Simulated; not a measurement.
Pa7+, configuration [Xe] 4f14 5d10 6s1 6p(1/2: 2, 3/2: 3) (not the ground configuration). All-electron calculation, Dirac Kohn-Sham, BLYP, spin-unpolarised, spherical densities, finite nucleus; Fermi nuclear charge, rms radius 5.6995 fm. Program: a radial shooting solver on a logarithmic mesh with Libxc functionals.

Spin-orbit splittings of the eigenvalues, e(l+1/2) - e(l-1/2), with zeta = 2 splitting/(2l+1) and mean radii in bohr:

| shell | occ. | splitting (eV) | zeta (eV) | <r> j=l-1/2 | <r> j=l+1/2 |
|---|---|---|---|---|---|
| 2p | 6 | 3626 | 2417 | 0.04660 | 0.05669 |
| 3p | 6 | 832.9 | 555.3 | 0.1406 | 0.1588 |
| 3d | 10 | 170.0 | 68.01 | 0.1370 | 0.1424 |
| 4p | 6 | 216.0 | 144.0 | 0.3242 | 0.3605 |
| 4d | 10 | 39.87 | 15.95 | 0.3578 | 0.3687 |
| 4f | 14 | 10.29 | 2.939 | 0.3593 | 0.3648 |
| 5p | 6 | 50.85 | 33.90 | 0.7088 | 0.7859 |
| 5d | 10 | 7.684 | 3.074 | 0.8774 | 0.9035 |
| 6p | 5 | 11.14 | 7.423 | 1.534 | 1.686 |

Time and hardware: the run behind this took 0.19 s of wall time on one thread (processor not recorded).
